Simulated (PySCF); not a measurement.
# Spin-rotation constants: `C=N[SiH2]CC[SiH2]N`, C3H12N2Si2

Geometry (Å), atoms numbered from 1 in this order:
```xyz
19

C    -3.2108    1.7207   -0.0650
N    -2.3354    0.9949   -0.5751
Si   -2.0693   -0.7062   -0.6610
C    -0.4025   -0.9820    0.2129
C     0.7358   -0.1730   -0.4033
Si    2.3844   -0.4580    0.4907
N     3.5704    0.4542   -0.3676
H    -4.0911    1.3567    0.4743
H    -3.1228    2.8023   -0.1480
H    -3.0927   -1.5772   -0.0601
H    -1.9786   -0.9385   -2.1026
H    -0.4896   -0.7331    1.2726
H    -0.1546   -2.0438    0.1690
H     0.8365   -0.4425   -1.4555
H     0.4672    0.8844   -0.3842
H     2.8350   -1.8498    0.3995
H     2.2271   -0.1023    1.9147
H     3.3526    1.3991   -0.6408
H     4.5284    0.4033   -0.0628
```

Computed, not measured: GIAO wB97X-D/pcSseg-1 magnetisability, rotational g tensor and spin-rotation constants, non-relativistic, gas phase (PySCF 2.14.0). Geometry: GFN2-xTB.

Problem. Give the nuclear spin-rotation constants along the inertial axes (H = +C I·J) beside the isotropic shieldings.

Solution. Rotational constants 3.8531, 0.6343, 0.5826 GHz. A star marks the isotopologue with that one atom substituted, in its own axes.
```
atom  isotope  Caa (kHz)  Cbb (kHz)  Ccc (kHz)  mean (kHz)  σ (ppm)
  N2      14N      0.767      0.213      0.060       0.347   -157.5
  N7      14N      0.067      0.019      0.023       0.036    261.0
  H8       1H      0.038     -0.030     -0.019      -0.004     23.1
  H9       1H     -0.344      0.070     -0.053      -0.109     23.2
 H10       1H     -0.173     -0.012     -0.036      -0.074     26.9
 H11       1H     -0.339     -0.057      0.032      -0.121     26.8
 H12       1H     -0.376     -0.077      0.004      -0.150     31.3
 H13       1H     -0.324     -0.001     -0.073      -0.133     31.3
 H14       1H     -0.364     -0.075      0.007      -0.144     30.8
 H15       1H     -0.293      0.000     -0.069      -0.121     30.5
 H16       1H     -0.221      0.016     -0.055      -0.087     27.2
 H17       1H     -0.308     -0.053      0.024      -0.113     27.0
 H18       1H     -0.435     -0.008     -0.070      -0.171     31.9
 H19       1H      0.002     -0.077     -0.073      -0.049     31.9
  C1     13C*      1.322      0.315      0.160       0.599     14.7
 Si3    29Si*     -2.169     -0.382     -0.363      -0.971    379.5
  C4     13C*      0.533      0.073      0.076       0.227    178.3
  C5     13C*      0.527      0.084      0.068       0.226    178.3
 Si6    29Si*     -2.175     -0.382     -0.365      -0.974    377.8
```
For the geometry as given, no vibrational averaging.

Problem. How do the rotational constants and the g tensor change when H8, H9, H10, H11, H12, H13, H14, H15, H16, H17, H18, H19 are replaced by deuterium?

Solution. Constants 3.0090, 0.5635, 0.5164 GHz; g -0.0452, -0.0070, -0.0042, against -0.0578, -0.0078, -0.0047 before.

The PySCF run behind this (19 atoms in its input) took 47 s (wall time) on one thread of Intel Xeon 6975P-C, with a peak memory of 0.92 GiB. The host was shared with other jobs.
